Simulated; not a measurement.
All-electron atom: I32+ in [Ar] 3d3.

All-electron calculation, scalar-relativistic Kohn-Sham, r2SCAN, spin-unpolarised, spherical densities, finite nucleus; meta-GGA in the generalised Kohn-Sham scheme; Fermi nuclear charge, rms radius 4.75 fm. Program: a radial shooting solver on a logarithmic mesh with Libxc functionals.

Energy parts (eV):
| part | energy |
|---|---|
| total | -173994.541 |
| kinetic | 183550.045 |
| electron-nucleus | -386745.351 |
| Hartree | 32704.837 |
| exchange-correlation | -3504.071 |

Orbitals (lengths in bohr, moments of r in powers of bohr; <r^-3> diverges for s and p1/2; r(max) is where P^2 peaks):
orbital  occ.  eigenvalue (eV)   r(max)  <r^-3>
1s          2        -34586.51  0.01754       -
2s          2        -6629.923  0.09877       -
2p          6        -6112.678  0.07923    5846
3s          2        -2337.457   0.2739       -
3p          6        -2169.383   0.2654    1332
3d          3        -1947.270   0.2147   192.4
4s          0        -1148.501   0.5697       -
4p          0        -1082.470   0.5752   465.0
4d          0        -997.0640   0.5563   67.73
4f          0        -923.3810   0.4451   17.82

The highest occupied level is 3d at -1947.3 eV. For comparison, the ionisation energy in NIST's Atomic Spectra Database is 1999 eV (theoretical). In exact Kohn-Sham theory the highest level is minus the ionisation energy, but local and semilocal functionals leave it too shallow, through self-interaction and a potential that decays too fast; potentials with the right tail come closer. The electron density at the nucleus is 2.569e+05 e/bohr^3 (large components only). The density falls to 0.001 e/bohr^3 at r = 0.87 bohr. Summed over all electrons, <r^2> = 1.105 bohr^2, which gives a Langevin (diamagnetic) susceptibility term of -0.875 x 10^-6 cm^3/mol.

Beside tabulated values, note that spin-unpolarised runs miss the spin-polarisation part of the exchange energy of open shells.

The run behind this took 0.07 s (wall time) on one thread (processor not recorded).
